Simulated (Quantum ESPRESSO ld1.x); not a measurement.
Pu79+, configuration [Ne] 3s2 3p3. Calculated with ld1.x of Quantum ESPRESSO 7.5: Dirac Kohn-Sham, relativistic LDA (MacDonald-Vosko exchange, VWN5 correlation), spin-unpolarised, spherical densities, point nucleus; open shells fill j = l - 1/2 first.

Spin-orbit splittings of the eigenvalues, e(l+1/2) - e(l-1/2), with zeta = 2 splitting/(2l+1) and mean radii in bohr:

shell  occ.  splitting (eV)  zeta (eV)  <r> j=l-1/2  <r> j=l+1/2
2p        6               ?          ?      0.04390      0.05404
3p        3            1169      779.0       0.1245       0.1397

Estimate the 2p splitting.

Answer. 4285 eV (zeta = 2857 eV).

Time and hardware: the calculation behind this took 0.79 s on one thread (processor not recorded).
